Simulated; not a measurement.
Program: an electronic-structure code.

The input (input.yaml):

```yaml
crystal:
  periodic: [false, false, false]
  atoms:
    - { symbol: "N", position_ang: [-1.295874, -0.467176, -1.093001] }
    - { symbol: Si, position_ang: [-0.404173, -0.669463, 0.366561] }
    - { symbol: Cl, position_ang: [0.830741, -2.385108, 0.238998] }
    - { symbol: B, position_ang: [0.79237, 0.859412, 0.756022] }
    - { symbol: O, position_ang: [1.224242, 1.602347, -0.260566] }
    - { symbol: H, position_ang: [-0.759231, -0.193044, -1.916232] }
    - { symbol: H, position_ang: [-1.913696, -1.233811, -1.361823] }
    - { symbol: H, position_ang: [-1.329995, -0.988119, 1.401091] }
    - { symbol: H, position_ang: [1.116986, 1.093174, 1.850037] }
    - { symbol: H, position_ang: [1.821731, 2.330588, 0.021614] }
basis:
  gaussian: { orbitals: STO-3G }
hamiltonian:
  xc: hf
md:
  timestep: 0.5
  n_steps: 25
  ensemble: npt_langevin
  temperature: 200.0
  initial_velocities: maxwell_boltzmann
  seed: 409315
  pressure: 1.0
scf:
  lower_state_search: "off"
```

Command:

```bash
$ dft run input.yaml --threads 1 --pin off --max-ram 2048MiB --backend cpu --events-out ev --progress --plain --runs-dir out
```

Problem. Does this input run?

Solution. The input was rejected before any iteration.

```
Error: invalid value for `basis.gaussian`: such a run doesn't read md.pressure; remove what it names
```

Time and hardware: the run behind this (10 atoms in its input) lasted 0.02 s of wall time on one thread of Arm Neoverse V1. The host was shared with other jobs. The program was a development build.
